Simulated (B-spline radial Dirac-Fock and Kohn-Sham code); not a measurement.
**Form factor and incoherent scattering function of Np³⁹⁺**

System: neptunium as Np³⁹⁺, configuration [Kr] 4d10 4f8.

Level of theory: configuration-average Dirac-Fock orbitals; a radial finite-basis atomic code. f₀ is the Fourier transform of the spherical electron density, S the Waller-Hartree incoherent function, and s = sin θ/λ.

| s (Å⁻¹) | f₀ | S |
| --- | --- | --- |
| 0 | 54.000 | 0.000 |
| 0.09 | 53.791 | 0.152 |
| 0.11 | 53.689 | 0.226 |
| 0.14 | 53.497 | 0.365 |
| 0.16 | 53.345 | 0.475 |
| 0.2 | 52.982 | 0.738 |
| 0.24 | 52.543 | 1.053 |
| 0.29 | 51.892 | 1.518 |
| 0.35 | 50.970 | 2.171 |
| 0.43 | 49.524 | 3.182 |
| 0.52 | 47.643 | 4.475 |
| 0.62 | 45.303 | 6.052 |
| 0.75 | 41.996 | 8.225 |
| 0.91 | 37.758 | 10.943 |
| 1.11 | 32.607 | 14.210 |
| 1.34 | 27.370 | 17.646 |
| 1.62 | 22.383 | 21.359 |
| 1.96 | 18.311 | 25.315 |
| 2.37 | 15.386 | 29.427 |
| 2.87 | 13.101 | 33.509 |
| 3.47 | 10.801 | 37.194 |
| 4.2 | 8.359 | 40.427 |
| 5.08 | 6.344 | 43.256 |

f₀ starts at the number of electrons, 54, and has fallen to half at s ≈ 1.36 Å⁻¹. The sum of ⟨r²⟩ over the electrons is 3.503 bohr².

Values without a named source are computed, but for edge energies of neutral atoms, which are taken from tables.
